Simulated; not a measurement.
Cost and result for the atomization energy of CH$_{5}$AlSeSi (9 atoms, 10 bonds).

```xyz
9

Al   -0.022   -1.452    0.771
C     0.014   -0.300   -0.817
Si   -0.290    1.438   -0.374
Se    1.640    0.463    0.314
H     0.738   -2.841    0.721
H    -1.050   -1.031    1.903
H     0.350   -0.552   -1.819
H    -0.095    2.516   -1.367
H    -1.286    1.759    0.667
```

Total charge 0; spin multiplicity 1. Correlated methods include outer-core shells of Se, which these sets cover unevenly. Scalar relativity is left out up to krypton. The bonds changed during the relaxation, so this is another structure than the one it started from. The structure was optimised at the PBE0-D4/def2-TZVP level. Program: an electronic-structure code. All runs use 4 threads of an Arm Neoverse V1 on a shared host. Times are those of one run each, without the atoms' runs, and a repeat can differ threefold. Electronic energies, without spin–orbit coupling; frozen cores. CCSD(T)/CBS adds CCSD(T) − MP2 in def2-TZVPP to the MP2 limit, and its time is that of the two runs behind it. T1 = 0.012. With those shells the extrapolation isn't a true limit. B3LYP takes the VWN-RPA correlation (the form of Gaussian; ORCA's B3LYP/G).

CCSD(T)/CBS is a level of theory with its own doubt, some kJ/mol a heavy atom from the limit and from the frozen cores, so smaller differences don't rank the functionals.

```
                             level  functions  wall time  atomization (kJ/mol)  difference from CCSD(T)/CBS  per bond
   PBE-D4/def2-TZVPP (with forces)        233      2.6 s                2763.5                          0.0       0.0
                PBE0-D4/def2-TZVPP        233      3.4 s                2737.8                        -25.7      -2.6
 B3LYP-D4/def2-TZVPP (with forces)        233      4.9 s                2727.9                        -35.6      -3.6
r2SCAN-D4/def2-TZVPP (with forces)        233      5.5 s                2769.1                          5.6       0.6
                 B2PLYP/def2-TZVPP        233        6 s                2698.8                        -64.7      -6.5
                ωB97X-V/def2-TZVPP        233      8.5 s                2764.6                          1.1       0.1
  ωB97M-V/def2-TZVPP (with forces)        233       12 s                2746.8                        -16.7      -1.7
                    MP2/def2-QZVPP        436       21 s                2757.0                         -6.5      -0.6
                CCSD(T)/def2-TZVPP        233       99 s                2679.2                        -84.3      -8.4
                 CCSD(T)/CBS(def2)          –      2 min                2763.5                          0.0       0.0
```

From PBE to PBE0 (25 % exact exchange), in def2-TZVPP and without D4, the atomization energy moves by −21.8 kJ/mol: exact exchange takes away binding that semilocal exchange gives to molecules. In def2-TZVPP, CCSD(T) changes the Hartree–Fock value by +690.2 kJ/mol (the triples alone add +48.4 kJ/mol) and MP2 changes it by +718.5 kJ/mol; breaking electron pairs costs correlation energy, which Hartree–Fock lacks. The D4 term adds +41.8 kJ/mol with B3LYP and +21.5 kJ/mol with PBE0; it sums over pairs of atoms, weighted by their polarisabilities, and B3LYP, whose exchange is more repulsive, gets the larger term.

For some Ge, Se and Sn compounds the MP2-based and the directly extrapolated limit differ by 10 to 25 kJ/mol.
